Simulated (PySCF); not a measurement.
Isomers of C5H12O2Si, one conformer each; single-point electronic energies without zero-point terms and without any empirical dispersion term.

All values: PBE0/pcSseg-1 (PySCF, non-relativistic), each on one gas-phase PBE0-D3(BJ)/def2-SVP geometry that isn't relaxed in the solvent. The solvent is an IEF-PCM continuum (van der Waals radii × 1.2). Specific hydrogen bonds and non-electrostatic terms are outside this model.

| isomer | relative energy, gas (kJ/mol) | dipole (D) |
| --- | --- | --- |
| `C1CO[SiH](OC1)CC` | 0.0 | 1.28 |
| `C=CO[SiH2]OC(C)C` | 101.3 | 1.17 |
| `CCO[C@@H]1CO[SiH2]C1` | 163.0 | 2.40 |

Q: How do the relative energies look in chloroform (ε = 4.711)?

A: 
```csv
isomer,"relative energy, solvent (kJ/mol)",E(solvent) − E(gas) (kJ/mol),dipole in solvent (D)
`C1CO[SiH](OC1)CC`,0.0,-12.5,1.56
`C=CO[SiH2]OC(C)C`,102.7,-11.1,1.43
`CCO[C@@H]1CO[SiH2]C1`,162.6,-12.8,2.89
```

The order is unchanged. Conformers: `[CH3:1][CH2:2][SiH:3]1[O:4][CH2:5][CH2:6][CH2:7][O:8]1` with C1–C2–Si3–O4 58°, C2–Si3–O4–C5 -150°, Si3–O4–C5–C6 48°, O4–C5–C6–C7 -59°, C5–C6–C7–O8 58°; `[CH2:1]=[CH:2][O:3][SiH2:4][O:5][CH:6]([CH3:7])[CH3:8]` with C1–C2–O3–Si4 -8°, C2–O3–Si4–O5 -175°, O3–Si4–O5–C6 61°, Si4–O5–C6–C7 98°; `[CH3:1][CH2:2][O:3][C@@H:4]1[CH2:5][O:6][SiH2:7][CH2:8]1` with C1–C2–O3–C4 175°, C2–O3–C4–C5 -168°, O3–C4–C5–O6 -165°, C4–C5–O6–Si7 26°, C5–O6–Si7–C8 -4°, O6–Si7–C8–C4 -18°. `CCO[C@@H]1CO[SiH2]C1` gains most from the continuum, and it has the largest gas-phase dipole. The gains span 1.7 kJ/mol, the gas-phase energies 163.0 kJ/mol.

Run times: 6 timed runs behind this (PBE0/pcSseg-1 NMR shielding; inputs of 20 atoms) took 39 to 70 s of wall time each (median 44 s), on one thread of various AMD EPYC and Arm Neoverse processors. The hosts were shared with other jobs, which can slow a run.
